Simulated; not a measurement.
Hg(OMe)2 (C₂H₆HgO₂), 11 atoms. Hardware: 4 threads of Intel Xeon Platinum 8259CL on a shared host.

In the def2 sets Hg takes a core potential; there is no spin–orbit coupling. Correlated methods freeze 4 core orbitals; core or outer-core shells of Hg are correlated, in sets that lack core-valence functions.

Question: How many basis functions does each of these runs have, and roughly what does it cost? HSE06-D4/def2-TZVP, charge 1 doublet at the geometry of the charge 0 singlet, energy, from earlier orbitals; PBE0-D4/def2-TZVPD, charge -1 doublet at the geometry of the charge 0 singlet, energy; HSE06-D4/def2-TZVPD, charge -1 doublet at the geometry of the charge 0 singlet, energy, from earlier orbitals; ωB97M-V/def2-TZVP, charge 0 singlet, energy, from earlier orbitals; RPA@PBE/def2-TZVP, charge 0 singlet, energy, from earlier orbitals; PBE-D4/def2-TZVP, charge 0 singlet, energy, from earlier orbitals; PBE0-D4/def2-TZVP, charge 0 triplet at the geometry of the charge 0 singlet, energy; PBE-D4/def2-TZVPD, charge 0 singlet, energy, from earlier orbitals; CCSD(T)/def2-TZVP, charge 0 singlet, energy, from earlier orbitals; PBE-D4/def2-TZVPD, charge -1 doublet at the geometry of the charge 0 singlet, energy, from earlier orbitals; HSE06-D4/def2-TZVPD, charge 0 singlet, energy, from earlier orbitals; PBE0-D4/def2-TZVP, charge 0 singlet, energy, from earlier orbitals.

Answer: Other jobs shared the machine, so times can vary by a factor of up to 3. A dash marks memory too small to be measured apart from the calling script's.

| run | functions | fitting or Cholesky vectors | wall time | peak host memory (GiB) |
| --- | --- | --- | --- | --- |
| PBE-D4/def2-TZVP, charge 0 singlet, energy, from earlier orbitals | 203 | 1316 | 2.1 s | – |
| PBE0-D4/def2-TZVP, charge 0 singlet, energy, from earlier orbitals | 203 | 1370 | 3.4 s | – |
| PBE-D4/def2-TZVPD, charge 0 singlet, energy, from earlier orbitals | 254 | 1412 | 3.6 s | – |
| HSE06-D4/def2-TZVPD, charge 0 singlet, energy, from earlier orbitals | 254 | 1473 | 5.5 s | 0.72 |
| RPA@PBE/def2-TZVP, charge 0 singlet, energy, from earlier orbitals | 203 | 1481 | 6 s | – |
| PBE-D4/def2-TZVPD, charge -1 doublet at the geometry of the charge 0 singlet, energy, from earlier orbitals | 254 | 1412 | 7.5 s | – |
| ωB97M-V/def2-TZVP, charge 0 singlet, energy, from earlier orbitals | 203 | 1316 | 9 s | 0.62 |
| PBE0-D4/def2-TZVPD, charge -1 doublet at the geometry of the charge 0 singlet, energy | 254 | 1473 | 13 s | 0.91 |
| HSE06-D4/def2-TZVPD, charge -1 doublet at the geometry of the charge 0 singlet, energy, from earlier orbitals | 254 | 1473 | 13 s | 0.98 |
| HSE06-D4/def2-TZVP, charge 1 doublet at the geometry of the charge 0 singlet, energy, from earlier orbitals | 203 | 1370 | 16 s | 0.95 |
| PBE0-D4/def2-TZVP, charge 0 triplet at the geometry of the charge 0 singlet, energy | 203 | 1370 | 22 s | 0.93 |
| CCSD(T)/def2-TZVP, charge 0 singlet, energy, from earlier orbitals | 203 | 1481 | 2.7 min | 3.6 |
